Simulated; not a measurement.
Candidate structures and what became of them. GeH3O3, drawn as [OH][Ge]([OH])[OH]. Multiplicity 2 throughout.

Start A:

```xyz
7

O     -0.8787    -1.2573    -0.5382
Ge    -0.0502    -0.2893     0.7357
O     -0.2012     1.4064     0.1627
O      1.7005    -0.6623     0.5461
H     -1.6448    -0.8242    -0.9109
H     -1.1003     1.7112     0.0564
H      2.1748    -0.0847    -0.0517
```
Charge 0, spin multiplicity 2.

Calculation: PBE0/def2-TZVP, unrestricted as run.

```json
[
 {"": "A", "start": "torsions set: O1-Ge2-O3-H6 = 60 deg, O1-Ge2-O4-H7 = 90 deg", "first stationary point": "minimum", "final structure": "same bonds", "point group; torsions O1-Ge2-O3-H6, O1-Ge2-O4-H7 (°)": "C3; 51, 165", "ΔE (kcal/mol)": "0.0"},
 {"": "B", "start": "torsions set: O1-Ge2-O3-H6 = 90 deg, O1-Ge2-O4-H7 = 90 deg", "first stationary point": "minimum", "final structure": "same bonds", "point group; torsions O1-Ge2-O3-H6, O1-Ge2-O4-H7 (°)": "C3; 51, 164", "ΔE (kcal/mol)": "0.0"},
 {"": "C", "start": "flat 2D drawing taken as the geometry", "first stationary point": "first-order saddle (Cs; mode on O/Ge; against the end: Ge–O 1.75/1.83/1.85 against 1.78 Å; sorted bond angles differing by up to 65°, perhaps another electronic state)", "final structure": "same bonds", "point group; torsions O1-Ge2-O3-H6, O1-Ge2-O4-H7 (°)": "C3; -51, -165", "ΔE (kcal/mol)": "0.0"},
 {"": "D", "start": "reference geometry (rough xTB geometry)", "first stationary point": "minimum", "final structure": "same bonds", "point group; torsions O1-Ge2-O3-H6, O1-Ge2-O4-H7 (°)": "C3; -165, -51", "ΔE (kcal/mol)": "0.0"},
 {"": "E", "start": "torsions set: O1-Ge2-O3-H6 = 120 deg, O1-Ge2-O4-H7 = 0 deg", "first stationary point": "minimum", "final structure": "same bonds", "point group; torsions O1-Ge2-O3-H6, O1-Ge2-O4-H7 (°)": "C3; -165, -51", "ΔE (kcal/mol)": "0.0"}
]
```

A symmetric start tends to keep its symmetry and may stop on a saddle point; such points were followed down their imaginary modes. ΔE is the electronic energy of the final structure above the lowest one found. Bonds are judged by distance (1.2 times the sum of covalent radii, 1.32 for bridging hydrogen, 1.5 where pieces are held stiffly; atoms across a flat four-ring of two O, N, S or halogen bridges, and doubly bridged s-block atoms, are not joined). A few starts can't show that the lowest structure is among them.
